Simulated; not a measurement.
Calculated with an electronic-structure code (gas phase, PBE0-D4/def2-TZVP geometries, no zero-point term in ΔE). CBS: MP2 limit from def2 TZ/QZ plus the TZ coupled-cluster correction, frozen cores. This one scheme is used for every species. DFT in def2-TZVPP. B3LYP here is the variant with VWN-RPA as its local correlation; programs differ in this. Each species was taken in one conformer, which may not be the lowest. Close contacts that the SMILES don't draw, and that count in the energies: S···B 2.35 Å in `CB(C)CS`.

Consider the ligand exchange at a B–C bond: `CB(C)CS` + `O=CO` → `CB(C)OC=O` + CH₃SH.

| level | ΔE (kcal/mol) |
| --- | --- |
| PBE-D4 | -18.8 |
| r2SCAN | -21.7 |
| PBE0 | -21.2 |
| B3LYP | -25.0 |
| CCSD(T)/def2-TZVPP | -22.2 |
| SCS-MP2/def2-QZVPP | -22.8 |
| MP2/CBS(def2) | -20.8 |
| CCSD/CBS(def2) | -23.6 |

(1) What does CCSD(T)/CBS give? (Best estimate.)

Largest T1 diagnostic among the species: 0.016.

Answers

(1) The calculation gave: -22.3 kcal/mol. The listed levels differ from it by 3.5, 0.6, 1.1, -2.7, 0.1, -0.5, 1.5, -1.3 kcal/mol.

The D4 term adds +1.7 kcal/mol with B3LYP and +0.9 kcal/mol with PBE0; it sums over pairs of atoms, weighted by their polarisabilities, and B3LYP, whose exchange is more repulsive, gets the larger term. From PBE to PBE0 (25 % exact exchange), in def2-TZVPP and without D4, ΔE moves by −1.3 kcal/mol.

CCSD(T)/CBS has its own doubt, a few kJ/mol and more with outer-core shells, so smaller differences from it don't rank the levels.

Wall-clock times of runs on species here (5 to 14 atoms): PBE-D4/def2-TZVPP single point (4 runs), 0.4 to 2.9 s each; PBE0-D4/def2-TZVP relaxation (4 runs), 2.7 to 57 s each; PBE0-D4/def2-TZVP vibrational analysis (3 runs), 7.5 s to 3.7 min each; CCSD(T)/def2-QZVPP single point (2 runs), 14 s to 8 min each. They ran on 2 to 4 threads of various AMD EPYC, Arm Neoverse and Intel Xeon processors. The hosts were shared with other jobs. The program was a development build.
